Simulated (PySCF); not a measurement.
Caution: the highest occupied level lies above zero: the isolated polyanion is unbound against loss of an electron, or held by its Coulomb barrier alone, so the level follows the basis.  The multiplicity was assumed; other spin states weren't computed. def2 core potentials replace the inner electrons of Mo. The geometry has D3 symmetry (within 0.05 Å) and had no frequency check at the DFT level, so a distortion to lower symmetry isn't ruled out.

Delta-SCF ions had no search for a lower state. 

# C6H6MoS6 (charge -2) with the pieces (SMILES) [S-]C=C[S-] (charge -2, multiplicity 1)

Computed with TPSSh-D3(BJ)/def2-SVPD // PBE-D3(BJ)/def2-SVP run with PySCF 2.14.0.

HOMO: 2.66 eV
vertical detachment energy (Delta-SCF): -1.06 eV
total energy: -2689.1039 Ha
cost: around 60 core-minutes (rough)

```xyz
19

Mo     0.0000     0.0000     0.0001
S      2.3384     0.2549     0.5947
C      2.8126     1.9075     0.2545
C      1.9205     2.8034    -0.2593
S      0.2652     2.3367    -0.5971
H      3.8581     2.1917     0.4825
H      2.2094     3.8472    -0.4888
S     -0.2628    -0.5882     2.3393
C     -1.9168    -0.2461     2.8071
C     -2.8095     0.2659     1.9107
S     -2.3372     0.5992     0.2561
H     -2.2046    -0.4713     3.8522
H     -3.8541     0.4966     2.1956
S      0.5877    -2.3402    -0.2543
C      0.2508    -2.8125    -1.9082
C     -0.2576    -1.9182    -2.8050
S     -0.5915    -0.2621    -2.3383
H      0.4763    -3.8585    -2.1922
H     -0.4849    -2.2058    -3.8496
```
Charge -2, spin multiplicity 1.
